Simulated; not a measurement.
Consider the cleavage of the B–Si bond: `CB[SiH2]SC` + NH₃ → `CBN` + `CS[SiH3]`.

Isolated molecules relaxed with PBE0-D4/def2-TZVP; ΔE leaves out vibrations. CCSD(T)/CBS adds triple-zeta CCSD(T) − MP2 to the extrapolated MP2 energy (def2 sets, frozen cores). This one scheme is used for every species. Each species was taken in one conformer, which may not be the lowest.

`CB[SiH2]SC`:

Cartesian coordinates in Å:
```
C 2.168 0.215 1.488
B 1.923 -0.309 0.052
Si 0.117 -0.356 -0.844
S -1.349 0.493 0.454
C -2.833 0.339 -0.579
H 2.088 -0.701 2.102
H 1.420 0.906 1.880
H 3.175 0.598 1.667
H 2.841 -0.781 -0.564
H 0.150 0.400 -2.133
H -0.273 -1.754 -1.202
H -3.043 -0.706 -0.806
H -2.722 0.904 -1.505
H -3.665 0.753 -0.009
```

NH₃:

Z-matrix (Å, degrees):
```
N
H 1 1.013
H 1 1.013 2 107.1
H 1 1.013 2 107.1 3 -114.5
```

`CBN`:

```xyz
9

C    -0.158   -0.959    0.663
B     0.182   -0.033   -0.556
N     0.075    1.352   -0.482
H     0.711   -1.568    0.933
H    -0.943   -1.673    0.392
H    -0.484   -0.422    1.558
H     0.550   -0.497   -1.603
H     0.289    1.963   -1.252
H    -0.223    1.837    0.348
```

`CS[SiH3]`:

```xyz
9

C     0.113    0.592   -1.400
S     1.064   -0.634   -0.455
Si   -0.056   -0.613    1.349
H    -0.916    0.264   -1.543
H     0.594    0.680   -2.374
H     0.130    1.565   -0.908
H     0.598   -1.586    2.259
H    -1.470   -1.009    1.107
H    -0.058    0.742    1.964
```

```json
{"species": "`CB[SiH2]SC`", "CCSD(T)/CBS(def2) energy (Eh)": "-793.17470"}
{"species": "NH₃", "CCSD(T)/CBS(def2) energy (Eh)": "-56.50880"}
{"species": "`CBN`", "CCSD(T)/CBS(def2) energy (Eh)": "-121.21267"}
{"species": "`CS[SiH3]`", "CCSD(T)/CBS(def2) energy (Eh)": "-728.52947"}
```

Q: Work out ΔE.

A: ΔE = (-121.21267) + (-728.52947) − (-793.17470) − (-56.50880) = -0.05864 Eh = -154.0 kJ/mol.

Largest T1 diagnostic among the species: 0.011.

Leaving LDA and LC-ωPBE aside and taking each functional with its dispersion term where it has one, the values, not all of them listed here, spread over 18.0 kJ/mol, from CAM-B3LYP-D4 to revPBE-D4. LDA lies −9.3 kJ/mol from PBE without D4. From BLYP to BHLYP (50 % exact exchange), in def2-TZVPP and without D4, ΔE moves by −3.9 kJ/mol.

Wall times of runs on species here (4 to 14 atoms): LC-wPBE/def2-TZVPP single point (3 runs), 0.75 to 3.8 s each; PBE0-D4/def2-TZVPP single point (4 runs), 0.46 to 4.8 s each; PBE-D4/def2-TZVPP single point (4 runs), 1.1 to 4.2 s each; B3LYP-D4/def2-TZVPP single point (4 runs), 0.83 to 7.5 s each; PBE0-D4/def2-TZVP relaxation (4 runs), 2.4 to 51 s each; PBE0-D4/def2-TZVP vibrational analysis (4 runs), 7.5 s to 4.3 min each. They ran on 2 to 4 threads of AMD EPYC 7R13 or Arm Neoverse V2 (where recorded). Some hosts were shared, and the program was a development build.
